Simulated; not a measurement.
Stepwise reaction of `[GeH3][SiH2][GeH3]` with methanol, as a gas-phase model of exchange steps in deposition or etching. ΔE in kJ/mol; ΔG adds harmonic PBE0-D4 terms to CCSD(T)/CBS, at 1 bar.

Gas-phase electronic energies from the program, PBE0-D4/def2-TZVP geometries. CCSD(T)/CBS adds triple-zeta CCSD(T) − MP2 to the extrapolated MP2 energy (def2 sets, frozen cores). This one scheme is used for every species. DFT in def2-TZVPP. B3LYP here is the variant with VWN-RPA as its local correlation; programs differ in this. For Ge outer-core shells are correlated without core-valence functions, which leaves a few kJ/mol of doubt a bond. Scalar relativity is left out up to krypton. Each species was taken in one conformer, which may not be the lowest.

| step | reaction | PBE-D4 | B3LYP-D4 | ωB97M-V | CCSD(T)/CBS | ΔG(600 K) |
| --- | --- | --- | --- | --- | --- | --- |
| 2 | `CO[SiH2][GeH3]` + CH₃OH → `CO[SiH2]OC` + GeH₄ | -85.2 | -104.0 | -107.3 | -102.9 | -88.7 |

**Question.** Give the row of step 1, `[GeH3][SiH2][GeH3]` + CH₃OH → `CO[SiH2][GeH3]` + GeH₄. (Best estimate.)

**Answer.** The calculation gave: 
| step | reaction | PBE-D4 | B3LYP-D4 | ωB97M-V | CCSD(T)/CBS | ΔG(600 K) |
| --- | --- | --- | --- | --- | --- | --- |
| 1 | `[GeH3][SiH2][GeH3]` + CH₃OH → `CO[SiH2][GeH3]` + GeH₄ | -43.3 | -62.2 | -62.3 | -57.4 | -53.2 |

**Question.** By hand: ΔE of the 2 steps together at CCSD(T)/CBS.

**Answer.** (-57.4) + (-102.9) = -160.3 kJ/mol, or -80.2 kJ/mol a step.

In ΔE each step is lower than the one before. All are downhill at CCSD(T)/CBS. ΔG lies between -88.7 and -53.2 kJ/mol a step. PBE-D4 differs from CCSD(T)/CBS by 14.1 to 17.7 kJ/mol a step. Isolated molecules leave out the surface, adducts and barriers. Largest T1 diagnostic: 0.012.

Wall times of runs on species here (5 to 13 atoms): PBE-D4/def2-TZVPP single point (5 runs), 0.8 to 2.9 s each; B3LYP-D4/def2-TZVPP single point (5 runs), 0.95 to 6 s each; PBE0-D4/def2-TZVP relaxation (5 runs), 2.5 to 53 s each; CCSD(T)/def2-TZVPP single point (5 runs), 2.8 s to 3.8 min each. They ran on 2 to 4 threads of various Arm Neoverse and Intel Xeon processors (where recorded). Some hosts were shared, so the times are rough. The program was a development build.
